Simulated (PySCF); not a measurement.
Unknown compound

Molecular formula: C8H14Si. Simulated spectra:

¹H NMR (500 MHz, computed): δ 6.89 (m, 1H), 6.51 (m, 1H), 6.41 (m, 1H), 6.23 (m, 1H), 6.12 (d, 1H), 5.35 (m, 1H), 5.28 (m, 1H), 4.41 (m, 2H), 2.02 (s, 3H), 1.92 (t, 2H).

¹³C{¹H} NMR (computed): δ 144.6, 143.0, 140.4, 139.7, 133.4, 120.4, 30.4, 20.4.

Fast rotation and ring inversion assumed for equivalent nuclei, no relativistic terms, a single conformation, isolated molecule. PBE0/pcSseg-1 with gauge-including orbitals; geometry from GFN2-xTB; PySCF.

Scale: TMS for ¹H (σref 31.72), ¹³C (σref 186.93) (reference shieldings calculated alike).

Which candidate is it?
A. C=C/C=C(\C)C[SiH2]C=C
B. C#C[C@@](C)([SiH2]C)C(=C)C
C. C=C[SiH2]C1=C(CC)CC1
D. C#CC/C([SiH3])=C/CCC
E. C=C[C@@H]1[SiH2]C[C@H]1C(=C)C

Answers

A. 

- The formula gives 3 degrees of unsaturation (no ring in the answer).
- 8 carbon signals for 8 carbons: no two carbons are equivalent.
- Carbon types of the structure: 1 × C, 3 × CH, 3 × CH2, 1 × CH3, leaving 2 H on heteroatoms.
- δC 144.6: fully substituted alkene carbon; an sp2 carbon of a C=C bond.
- δC 143.0, 120.4: terminal =CH2 carbon; an sp2 carbon of a C=C bond.
- δC 140.4, 139.7, 133.4: alkene CH; an sp2 carbon of a C=C bond.
- δH 6.89, 6.51, 6.12: hydrogen on an alkene CH; attached to an sp2 carbon and in the plane of the double bond.
- δH 1.92: hydrogen on an allylic sp3 CH2 bonded to Si; allylic position.

The others: C#C[C@@](C)([SiH2]C)C(=C)C would give 8 signals for carbon-bound and other non-exchanging H, not 10; C#CC/C([SiH3])=C/CCC would give 7 signals for carbon-bound and other non-exchanging H, not 10; C=C[SiH2]C1=C(CC)CC1 would give 8 signals for carbon-bound and other non-exchanging H, not 10; C=C[C@@H]1[SiH2]C[C@H]1C(=C)C would give 12 signals for carbon-bound and other non-exchanging H, not 10.

Shifts are as computed. Against solution values, carbons near 30 ppm lie about +3 ppm off and those near 130 ppm about +5 ppm. Of 1211 compounds with measured shifts, 218 miss one by over three times the rms of a fit or turn the order of signals round; such compounds aren't used in these exercises. No couplings were computed; multiplicities are counted from neighbouring protons, with m where these are inequivalent, close in shift, in a saturated or five-membered ring or joined by F or P, and br s for small geminal =CH2 splittings.

Cost: 5 timed runs behind this (PBE0/pcSseg-1 NMR shielding; inputs of 23 atoms) took 37 s to 2.4 min of wall time each (median 38 s), on one thread of various Arm Neoverse and Intel Xeon processors. The hosts were shared, so the times are rough.
